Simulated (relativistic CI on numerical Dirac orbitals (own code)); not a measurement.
# One change at a time: Th46+

Base calculation: Dirac-Coulomb-Breit CI, KLI orbitals optimised for each configuration, model QED (radiative potential, 1s self-energy scaled to tabulated hydrogen-like ionisation energies), unscaled Slater integrals.

CI space (outside the closed core [Ar] 3d10): 4s2 4p6 4d8, 4s2 4p6 4d7 4f, 4s2 4p5 4d9, 4s2 4p5 4d8 4f, 4s 4p6 4d9, 4s 4p6 4d8 4f, 4s2 4p6 4d7 5s, 4s2 4p6 4d6 4f 5s, 4s2 4p6 4d7 5p, 4s2 4p5 4d8 5s, 4s2 4p6 4d7 5f, 4p6 4d9 4f, 4s2 4p6 4d6 5s 5p, 4s 4p6 4d7 4f 5s, 4s2 4p5 4d8 5d, 4s2 4p6 4d7 6p, 4s 4p6 4d8 5p, 4s2 4p6 4d7 6f, 4s2 4p5 4d8 5g, 4p6 4d9 5p, 4s2 4p5 4d8 6s, 4p6 4d8 4f 5s, 4s2 4p6 4d7 7p, 4p6 4d10, 4p5 4d10 4f, 4p6 4d9 5s, 4p5 4d10 5s, 4p5 4d9 4f 5s. Double excitations out of closed p, d and f shells are left out; levels of such configurations are missing from the list, as are those of other unlisted configurations, and high levels can miss mixing partners. These lack a partner that the ground configuration has and come out too high: 4s2 4p5 4d8 5d, 4s2 4p5 4d8 5g, 4s2 4p5 4d8 6s.

Variants: (1) configuration mixing switched off; (2) Breit term removed. Shifts of the energy above 4s2 4p6 4d8 3F_4, in cm⁻¹, for the lowest level and the first level of each name with at least 55 % of one term (blank where a level changes its place among those of its configuration and J or its character, or is not in the variant):

```json
{"Level": "4s2 4p6 4d8 3F_4", "Base": "0", "Δ(1)": "0", "Δ(2)": "0"}
{"Level": "4s2 4p6 4d8 3F_3", "Base": "385627", "Δ(1)": "-1802", "Δ(2)": "+6537"}
{"Level": "4s2 4p6 4d8 3P_1", "Base": "447177", "Δ(1)": "-3274", "Δ(2)": "+5135"}
{"Level": "4s2 4p6 4d8 1G_4", "Base": "449762", "Δ(1)": "-724", "Δ(2)": "+7514"}
{"Level": "4s2 4p6 4d8 3F_2", "Base": "803930", "Δ(1)": "-3623", "Δ(2)": "+13317"}
{"Level": "4s2 4p6 4d7 4f 3D°_1", "Base": "2221367", "Δ(1)": "-14813", "Δ(2)": "+4457"}
{"Level": "4s2 4p5 4d9 3F°_4", "Base": "2268007", "Δ(1)": "+62069", "Δ(2)": "+13067"}
{"Level": "4s2 4p6 4d7 4f 3P°_0", "Base": "2272537", "Δ(1)": "-24472", "Δ(2)": "+2620"}
{"Level": "4s2 4p6 4d7 4f 5D°_0", "Base": "2575167", "Δ(1)": "-16651", "Δ(2)": "+11386"}
```

At this charge energies of transitions that change n are usually good to better than 1 %, and those within a shell (Δn = 0) to a few per cent.

Ionisation energy from the two ground configurations alone: base 2524.37 eV; Breit term removed 2525.86 eV. The NIST ASD value (theoretical) is 2524 eV.

LS names give the leading component of a level, which can be under half, so a name can repeat, a term be missing and a line seem to break the LS rules.

Timing: 3 timed runs behind this needed 4.5 to 6.3 s of wall time each, on one thread of Intel Xeon Platinum 8375C (Ice Lake). The hosts were shared with other jobs, which can slow a run.
